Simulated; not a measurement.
A set of 12 reactions (ligand exchange), with CCSD(T)/CBS values in kJ/mol:

```
                                                                     reaction      ΔE
 `F[CH2][Al]([SiH3])[SiH3]` + `CN(C)N` → `CN(C)N[SiH3]` + `F[CH2][AlH][SiH3]`   -20.5
                                      `CB(F)CCl` + `C=N` → `C=NB(C)F` + `CCl`   -75.5
`[CH3][Al]([CH3])[Cl]` + `O=C/C=C\O` → `[CH3][Al-]1([Cl])[O]C=CC=[O+]1` + CH₄  -268.6
            `CC(F)S[SiH3]` + `N=C(O)[SiH3]` → `N=C([SiH3])O[SiH3]` + `CC(F)S`   -32.1
                                  `CBC(F)S` + `NC=[Se]` → `CBNC=[Se]` + `FCS`  -106.9
                  `N=[C](S)[GeH3]` + `N[SiH2]S` → `N[SiH2][S][GeH3]` + `N=CS`   -67.8
                 `B[O][GeH2][F]` + `[OH][GeH3]` → `[F][GeH2][O][GeH3]` + `BO`   -19.6
        `[SiH3]C=C=C[SiH3]` + `NC(N)(F)F` → `NC(F)(F)N[SiH3]` + `C=C=C[SiH3]`   -29.9
                    `C[SiH2]B(N)F` + `S[SiH2]Cl` → `C[SiH2]S[SiH2]Cl` + `NBF`   -92.7
                                  `NC[SiH2]BF` + `OCF` → `FBOCF` + `NC[SiH3]`  -169.7
  `C[C](F)(Cl)[SnH3]` + `O[SiH2][SiH3]` → `[SiH3][SiH2][O][SnH3]` + `CC(F)Cl`   -75.4
                        `N=C(O)[O][InH2]` + `OBF` → `FB[O][InH2]` + `N=C(O)O`    -3.3
```

Calculated with an electronic-structure code (gas phase, PBE0-D4/def2-TZVP geometries, no zero-point term in ΔE). CCSD(T)/CBS is the MP2 limit (def2-TZVPP, def2-QZVPP) plus CCSD(T) − MP2 in def2-TZVPP, frozen cores. This one scheme is used for every species. Functionals use def2-TZVPP. B3LYP here is the variant with VWN-RPA as its local correlation; programs differ in this. Elements past krypton have def2 core potentials. For Ge, In, Se, Sn outer-core shells are correlated without core-valence functions, which leaves a few kJ/mol of doubt a bond. Scalar relativity is left out up to krypton. One conformer a species, not always the lowest. Close contacts that the SMILES don't draw, and that count in the energies: S···B 2.17 Å in `CBC(F)S`.

**Question.** Give the mean, mean absolute and largest difference (level minus CCSD(T)/CBS, kJ/mol) for: PBE-D4, r2SCAN-D4, B3LYP-D4, ωB97X-V, r2SCAN, PBE0, HF/def2-TZVPP, MP2/def2-TZVPP, SCS-MP2/def2-TZVPP, CCSD(T)/def2-TZVPP, MP2/def2-QZVPP, HF/CBS(def2), MP2/CBS(def2), CCSD/CBS(def2). (An estimate is asked.)

**Answer.** The calculation gave: 
| level | mean | mean absolute | largest |
| --- | --- | --- | --- |
| PBE-D4 | 9.1 | 10.7 | 23.3 |
| r2SCAN-D4 | 1.5 | 4.4 | 15.0 |
| B3LYP-D4 | -1.1 | 2.7 | -10.6 |
| ωB97X-V | 0.1 | 2.1 | 5.6 |
| r2SCAN | 1.8 | 4.7 | 14.8 |
| PBE0 | 5.5 | 7.9 | 15.9 |
| HF/def2-TZVPP | -11.8 | 12.9 | -30.3 |
| MP2/def2-TZVPP | -2.0 | 3.1 | -8.3 |
| SCS-MP2/def2-TZVPP | -3.5 | 3.6 | -8.7 |
| CCSD(T)/def2-TZVPP | 0.3 | 1.5 | 4.6 |
| MP2/def2-QZVPP | -2.5 | 3.3 | -10.6 |
| HF/CBS(def2) | -12.8 | 13.8 | -32.9 |
| MP2/CBS(def2) | -2.3 | 3.6 | -12.4 |
| CCSD/CBS(def2) | -1.6 | 1.9 | -4.6 |

The largest T1 diagnostic in the set is 0.018, for `O=C/C=C\O` (customary mark 0.02).

CCSD(T)/CBS is a level of theory with its own doubt, and the functionals carry their triple-zeta basis error, so these figures describe this set and don't rank the functionals.

Wall times of runs on species here (5 to 15 atoms): PBE-D4/def2-TZVPP single point (48 runs), 0.3 to 10 s each on 2 to 4 threads, plus one NVIDIA H100 GPU for one of the runs; B3LYP-D4/def2-TZVPP single point (48 runs), 0.4 to 15 s each on 2 to 4 threads, plus one NVIDIA H100 GPU for one of the runs; wB97X-V/def2-TZVPP single point (48 runs), 0.75 to 20 s each on 2 to 4 threads, plus one NVIDIA H100 GPU for one of the runs; MP2/def2-QZVPP single point (39 runs), 2.8 to 70 s each on 2 to 4 threads, plus one NVIDIA H100 GPU for 3 of the runs; CCSD(T)/def2-QZVPP single point (9 runs), 4.8 s to 2.8 min each on 2 to 4 threads, plus one NVIDIA H100 GPU for 2 of the runs; PBE0-D4/def2-TZVP vibrational analysis (34 runs), 1.7 s to 7.5 min each on 2 to 4 threads, plus one NVIDIA H100 GPU for 2 of the runs. They ran on various AMD EPYC, Arm Neoverse and Intel Xeon processors (where recorded). Some hosts and some GPUs were shared with other jobs. The program was a development build.
